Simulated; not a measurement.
Reactions of `[BH2][Al]([CH3])[CH3]`.

Program: an electronic-structure code. Geometries: PBE0-D4/def2-TZVP. ΔE: electronic, gas phase. CCSD(T)/CBS adds triple-zeta CCSD(T) − MP2 to the extrapolated MP2 energy (def2 sets, frozen cores). This one scheme is used for every species. Triplets are unrestricted, without spin–orbit coupling. For Ge, Mg, Se outer-core shells are correlated without core-valence functions, which leaves a few kJ/mol of doubt a bond. Scalar relativity is left out up to krypton. One conformer a species, not always the lowest.

Q: Order these by ΔE at CCSD(T)/CBS, lowest first. (Best estimate.)
A. `[BH2][Al]([CH3])[CH3]` + `[SH][GeH3]` → `B[S][GeH3]` + `[CH3][AlH][CH3]`
B. `[BH2][Al]([CH3])[CH3]` → `[BH2][AlH][CH3]` + `[CH2]` (triplet)
C. `[BH2][Al]([CH3])[CH3]` + H₂Se → `[CH3][Al]([CH3])[SeH]` + BH₃
D. `[BH2][Al]([CH3])[CH3]` + H₂ → `[BH2][AlH][CH3]` + CH₄
E. `[BH2][Al]([CH3])[CH3]` + `CC` → `[BH2][Al]([CH3])[CH2]C` + CH₄
F. `[BH2][Al]([CH3])[CH3]` + `[OH][Mg][Cl]` → `C[O][Mg][Cl]` + `[BH2][AlH][CH3]`
G. `[BH2][Al]([CH3])[CH3]` + `C=NC(N)(F)F` → `[BH2][Al]([CH3])[NH2]` + `C=NC(C)(F)F`

A: C (-164.7 kJ/mol), A (-129.1 kJ/mol), G (-105.1 kJ/mol), D (-25.0 kJ/mol), E (+8.9 kJ/mol), F (+101.9 kJ/mol), B (+478.1 kJ/mol).

Largest T1 diagnostic: 0.014, for `B[S][GeH3]`.

Wall times of runs on species here (2 to 15 atoms): PBE0-D4/def2-TZVP relaxation (18 runs), 0.15 s to 2.5 min each; PBE0-D4/def2-TZVP vibrational analysis (15 runs), 0.15 s to 2.9 min each. They ran on 2 to 4 threads of various AMD EPYC, Arm Neoverse and Intel Xeon processors (where recorded). Some hosts were shared with other jobs. The program was a development build.
